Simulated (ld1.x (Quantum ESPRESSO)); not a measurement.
# silver (Ag) PAW: all-electron and pseudo phase curves

```json
{
 "Element": "Ag",
 "Generator": "ld1.x (Quantum ESPRESSO) 7.5",
 "Type": "PAW",
 "Functional": "LDA (PZ)",
 "Relativity": "fully relativistic",
 "Frozen core": "[Ar] 3d10",
 "Valence charge": "19",
 "Reference configuration": "4s2 4p6 4d10 5s1 5p0",
 "Partial waves": "4s (bound): rcut 1.40, rcutus 1.75 bohr; 5s (bound): rcut 1.40, rcutus 1.75 bohr; 4p (bound): rcut 1.35, rcutus 1.50 bohr; 5p (bound, empty): rcut 1.35, rcutus 1.50 bohr; 4d (bound): rcut 1.70, rcutus 2.25 bohr; 4d channel at 0.95 Ry: rcut 1.70, rcutus 2.25 bohr",
 "Local potential": "all-electron potential smoothed inside 1.25 bohr (lloc = -2)",
 "Core correction": "Bessel-smoothed model core inside 0.90 bohr",
 "Augmentation charge": "PSQ, inside the norm-conserving radii"
}
```

Open shells are filled in proportion to 2j + 1 (rel_dist='average').

The phase is arctan(r·u′/u) with u = r·R(r), unwrapped; energies in Ry, scanned from -9 to 5 Ry. A pole is an energy at which the radial function vanishes at the test radius. The pseudo phase is shifted by a multiple of π to meet the all-electron one at the reference energy, and phase errors are pseudo minus all-electron; the curves can meet again beyond the range given. Levels narrower than the energy grid can be missing from the lists of poles.

```
channel  radius (bohr)  reference energy (Ry)  poles, all-electron  poles, pseudo  unbroken range about the reference energy with phases within 0.05 rad  phase error 1 Ry above the reference energy (rad)
   p1/2           2.44                  -0.07          -4.53, 3.68    -4.53, 3.62                                                        the whole range                                             -0.001
   p3/2           2.44                  -0.06          -4.14, 3.92    -4.14, 3.77                                                        the whole range                                             -0.003
   d3/2           2.44                  -0.59                -0.28    -0.29, 2.11                                                            -0.8 to 1.4                                             -0.006
   d5/2           2.44                  -0.55                -0.22    -0.24, 2.08                                                              below 1.4                                             -0.005
```

The ghost test of this file was not conclusive.

Phases in the d3/2 channel:

```csv
E (Ry),all-electron,pseudo
-9.00,1.435,1.379
-8.52,1.431,1.382
-8.04,1.427,1.382
-7.56,1.423,1.381
-7.08,1.418,1.378
-6.60,1.413,1.374
-6.12,1.407,1.369
-5.64,1.400,1.363
-5.16,1.392,1.356
-4.68,1.383,1.348
-4.20,1.372,1.337
-3.72,1.359,1.324
-3.24,1.343,1.308
-2.76,1.321,1.286
-2.28,1.291,1.255
-1.80,1.241,1.205
-1.32,1.130,1.090
-0.84,0.453,0.400
-0.36,-1.512,-1.518
0.12,-1.728,-1.737
0.60,-1.831,-1.834
1.08,-1.932,-1.933
1.56,-2.080,-2.189
2.04,-2.366,-4.601
2.52,-3.022,-4.950
3.00,-3.851,-5.073
3.48,-4.257,-5.183
3.96,-4.439,-5.317
4.44,-4.539,-5.503
4.92,-4.603,-5.775
```

Run time: the calculation behind this took 2.9 s on one thread (processor not recorded).
